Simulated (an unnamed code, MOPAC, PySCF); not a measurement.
Pair of molecules: CH2O (SMILES C=O) (first 4 atoms) with GeH4 (SMILES [GeH4]); geometry from B3LYP-D3(BJ)/def2-TZVP.
(charge 0, multiplicity 1):
```xyz
9

C      0.392    -0.276    -0.191
O      0.827     0.520     0.594
H     -0.252    -1.118     0.128
H      0.612    -0.209    -1.273
Ge    -0.148    -0.206     3.619
H     -0.714    -1.181     2.573
H     -0.634     1.217     3.326
H      1.384    -0.267     3.616
H     -0.665    -0.641     5.004
```

Monomers are frozen at their geometry in the pair; levels with a basis set take the counterpoise correction. Rows marked so take none.

Correlated levels freeze the cores. Filled d and f shells under p-block atoms count as core. CBS(a, b) extrapolates the correlation energy as X⁻³ and adds the Hartree–Fock energy of set b. Rows in 3-21G, 6-31G* carry no dispersion term and start afresh at each structure (6-31G* with six Cartesian d functions); the Pople sets are all-electron and without relativity. MP2/6-31G* freezes PySCF's default core, which leaves 3d correlated. The state reached by AM1, PM6, PM7 isn't checked; PM7 holds dispersion and hydrogen-bond terms.

The values were computed with the unnamed code (Gaussian orbitals); MOPAC for AM1, PM6, PM7 (differences of heats of formation); PySCF for 3-21G rows, 6-31G* rows, the dispersion terms. Each number belongs to the level named beside it.

Other levels give for the interaction energy: PBE/def2-TZVPPD -3.7; B3LYP/def2-TZVPPD -0.9; B3LYP-D3(BJ)/def2-TZVPPD -8.0; wB97M-V/def2-TZVPPD -8.1; MP2/CBS(aug-cc-pVTZ, aug-cc-pVQZ) + ΔCCSD(T)/aug-cc-pVDZ -8.3 kJ/mol.

### Question
What do these common cheap choices give for the same quantity: AM1, PM6, PM7, HF/3-21G (no counterpoise), HF/6-31G*, HF/6-31G* (no counterpoise), B3LYP/6-31G*, MP2/6-31G* (no counterpoise)?

### Answer
AM1 2.9; PM6 2.1; PM7 -4.0; HF/3-21G (no counterpoise) -17.6; HF/6-31G* 0.9; HF/6-31G* (no counterpoise) -3.7; B3LYP/6-31G* 0.8; MP2/6-31G* (no counterpoise) -9.7 kJ/mol. They span -17.6 to 2.9 kJ/mol.

The unnamed code is an electronic-structure program.
